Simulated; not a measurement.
`[CH3][GeH2][C]#CF` and `FC#[C][AlH2]` differ in one atom or group.

PBE0-D4/def2-TZVP geometries, multiplicity 1.

Scalar relativity is left out up to krypton.

```tsv
property	`[CH3][GeH2][C]#CF`
HOMO energy (PBE/def2-TZVPP) / eV	-6.59
HOMO energy (ωB97M-V/def2-TZVPP) / eV	-10.12
LUMO energy (PBE0/def2-TZVPP) / eV	0.49
LUMO energy (B3LYP/def2-TZVPP) / eV	0.23
size of the dipole moment (B3LYP/def2-TZVPP) / D	1.10
HOMO–LUMO gap (PBE/def2-TZVPP) / eV	6.24
```

(1) What does the change do to each property? (An estimate is asked.)

Results:

(1) The calculation gave: 
| property | `FC#[C][AlH2]` | shift |
| --- | --- | --- |
| HOMO energy (PBE/def2-TZVPP) / eV | -6.69 | -0.10 |
| HOMO energy (ωB97M-V/def2-TZVPP) / eV | -10.16 | -0.04 |
| LUMO energy (PBE0/def2-TZVPP) / eV | -1.77 | -2.26 |
| LUMO energy (B3LYP/def2-TZVPP) / eV | -1.99 | -2.22 |
| size of the dipole moment (B3LYP/def2-TZVPP) / D | 0.17 | -0.93 |
| HOMO–LUMO gap (PBE/def2-TZVPP) / eV | 4.16 | -2.08 |

With PBE0 the HOMO falls by 0.07 eV and the LUMO falls by 2.26 eV, so the gap narrows by about 2.19 eV. PBE moves the HOMO by -0.10 eV and ωB97M-V by -0.04 eV. The zero-point energy changes by -103.9 kJ/mol with -12 modes. Dipoles are sizes alone; their direction can turn.

B3LYP here is the variant with VWN-RPA as its local correlation; programs differ in this.

Positive LUMOs are unbound, so they and the gaps depend on the basis.

Wall-clock times of runs on species here (6 to 10 atoms): PBE0-D4/def2-TZVPP single point (2 runs), 1.6 to 1.8 s each; B97M-V/def2-TZVPP single point (2 runs), 3.4 to 5.5 s each; PBE0-D4/def2-TZVP relaxation (2 runs), 11 to 13 s each; PBE0-D4/def2-TZVP vibrational analysis (2 runs), 56 to 80 s each. They ran on 2 to 4 threads of Arm Neoverse V1 or Intel Xeon 6975P-C. The hosts were shared with other jobs. The program was a development build.
